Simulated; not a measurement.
The iron ion Fe+, 25 electrons, occupied as [Ar] 3d6 4s0.5 5s0.5 (fractional occupations, a model configuration).

Calculated with a radial shooting solver on a logarithmic mesh with Libxc functionals: non-relativistic Kohn-Sham, PBEsol, spin-polarised, spherical densities, point nucleus; open shells are filled with parallel spins first.

Energy parts (eV):
| part | energy |
|---|---|
| total | -34335.590 |
| kinetic | 34306.186 |
| electron-nucleus | -81482.140 |
| Hartree | 14305.972 |
| exchange-correlation | -1465.607 |

Orbitals (lengths in bohr, moments of r in powers of bohr; <r^-3> diverges for s and p1/2):
orbital  occ.  eigenvalue (eV)  <r^-3>     <r^2>
1s up       1        -6936.409       -  0.004697
1s down     1        -6936.385       -  0.004696
2s up       1        -816.3901       -   0.08632
2s down     1        -814.3794       -   0.08603
2p up       3        -706.0679   462.2   0.06902
2p down     3        -704.5587   463.7   0.06873
3s up       1        -104.0912       -    0.7767
3s down     1         -99.7786       -    0.7814
3p up       3         -71.9142   57.59    0.8745
3p down     3         -67.6477   56.78    0.8838
3d up       5         -19.9977   5.133     1.512
3d down     1         -15.9471   4.908     1.670
4s up     0.5         -14.3731       -     7.738
4s down     0         -12.3566       -     8.570
5s up     0.5          -4.7827       -     47.76

The highest occupied level is 5s up at -4.783 eV. The configuration is held as typed, so some empty levels lie below it. The spin density at the nucleus is 3.008 e/bohr^3 (1s -0.004, 2s -1.657, 3s 0.775, 4s 3.334, 5s 0.560), a Fermi contact field of 158 T. The electron density at the nucleus is 1.189e+04 e/bohr^3. The density falls to 0.001 e/bohr^3 at r = 3.52 bohr. Spin moment in Bohr magnetons: 5. Virial ratio -V/T = 2.00086. Summed over all electrons, <r^2> = 44.41 bohr^2, which gives a Langevin (diamagnetic) susceptibility term of -35.2 x 10^-6 cm^3/mol.

Run time: the calculation behind this needed 0.18 s of wall time on one thread (processor not recorded).
